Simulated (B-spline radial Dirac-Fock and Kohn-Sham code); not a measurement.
**U⁵²⁺: scattering cross sections and density moments**

System: U⁵²⁺, [Kr] 4d4.

Input of the calculation (task.json; shells as n, l, electrons):

```json
{"items": [{
  "Z": 92,
  "q": 52,
  "cfg": [[1, 0, 2], [2, 0, 2], [2, 1, 6], [3, 0, 2], [3, 1, 6], [3, 2, 10], [4, 0, 2], [4, 1, 6], [4, 2, 4]],
  "A": 238,
  "rrms": 5.8571,
  "do": ["scatter"],
  "s": [0.0, 0.05, 0.1, 0.15, 0.2, 0.25, 0.3, 0.35, 0.4, 0.45, 0.5, 0.6, 0.7, 0.8, 0.9, 1.0, 1.1, 1.2, 1.4, 1.6, 1.8, 2.0, 2.5, 3.0, 3.5, 4.0, 5.0, 6.0],
  "pz": [0, 0.1, 0.15, 0.21, 0.31, 0.46, 0.67, 0.98, 1.4, 2.1, 3.1, 4.5, 6.6, 9.7, 14.0, 21.0, 30.0, 44.0, 65.0, 95.0, 140.0],
  "hv_scatter": [2000, 5000, 10000, 20000, 30000, 200000, 500000, 1000000]
}]}
```

Run with: `python xray_run.py task.json out`

Level of theory: configuration-average Dirac-Fock orbitals; a radial finite-basis atomic code.

| Property | Result |
| --- | --- |
| Sum of ⟨r⟩ | 6.665 bohr |
| Sum of ⟨r²⟩ | 1.724 bohr² |
| Sum of ⟨1/r⟩ | 686.55 per bohr |
| Langevin diamagnetic susceptibility | -1.37 × 10⁻⁶ cm³/mol |
| Lamb shielding (α²/3)Σ⟨1/r⟩ | 12190 ppm |

Coherent scattering is the Thomson cross section weighted by f₀², without anomalous dispersion; incoherent scattering is Klein-Nishina weighted by S. The Lamb formula is the non-relativistic shielding expression. Electron correlation is left out. A dash stands where the photon energy is too low for the approximation behind that column; near and below the binding energies the other columns are rough too.

```
hν (keV)  coherent (b)  incoherent (b)  incoherent per electron (b)
       2          1056               –                            –
       5          1012               –                            –
      10         881.2               –                            –
      20         587.5           5.108                        0.128
      30         396.9           7.620                        0.191
     200         24.03           13.58                        0.340
     500         4.615           10.88                        0.272
    1000         1.234           8.235                        0.206
```

Incoherent scattering overtakes coherent scattering between 200 and 500 keV.
